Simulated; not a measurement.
Reactions of hexafluoro-1,3-butadiene.

Gas-phase electronic energies from the program, PBE0-D4/def2-TZVP geometries. CCSD(T)/CBS adds triple-zeta CCSD(T) − MP2 to the extrapolated MP2 energy (def2 sets, frozen cores). This one scheme is used for every species, atoms too. For atomizations the MP2-based limit and the directly extrapolated one differ by several kJ/mol either way, and by 10 to 25 for some Ge, Se and Sn compounds, so smaller differences from it don't rank the levels. Functionals use def2-TZVPP. No spin–orbit coupling; open shells (•) take unrestricted orbitals. Spin–orbit coupling would lower the free atoms: a little for C, F. Elements past krypton have def2 core potentials. Bonds to I are less sure, by a few kJ/mol each and by 10 to 20 or more in all where they break to atoms, as the def2 sets lack core-valence functions. Each species was taken in one conformer, which may not be the lowest.

```json
{"reaction": "`FC(F)=C(F)C(F)=C(F)F` + `CF` → `FCC(F)=C(F)F` + `FC=C(F)F`", "CCSD(T)/CBS(def2) (eV)": "-0.13"}
{"reaction": "`FC(F)=C(F)C(F)=C(F)F` + HI → `FC(F)=C(F)I` + `FC=C(F)F`", "CCSD(T)/CBS(def2) (eV)": "0.29"}
{"reaction": "`FC(F)=C(F)C(F)=C(F)F` + H₂O → `OC(F)=C(F)F` + `FC=C(F)F`", "CCSD(T)/CBS(def2) (eV)": "0.43"}
{"reaction": "`FC(F)=C(F)C(F)=C(F)F` → 4 C• + 6 F•", "CCSD(T)/CBS(def2) (eV)": "?"}
{"reaction": "`FC(F)=C(F)C(F)=C(F)F` + HCl → `FC(F)=C(F)Cl` + `FC=C(F)F`", "CCSD(T)/CBS(def2) (eV)": "0.47"}
```

Fill in the missing values. (Best estimate.)

The calculation gave: `FC(F)=C(F)C(F)=C(F)F` → 4 C• + 6 F•: +45.22 eV.

Largest T1 diagnostic: 0.013, for `FC(F)=C(F)C(F)=C(F)F`.

Wall-clock times of runs on species here (2 to 10 atoms): PBE0-D4/def2-TZVPP single point (10 runs), 0.2 to 8.5 s each on 2 to 4 threads, plus one NVIDIA H100 GPU for one of the runs; PBE0-D4/def2-TZVP vibrational analysis (9 runs), 0.8 s to 2.1 min each on 2 to 4 threads, plus one NVIDIA H100 GPU for one of the runs. They ran on various AMD EPYC and Arm Neoverse processors (where recorded). Some hosts and some GPUs were shared, and the program was a development build.
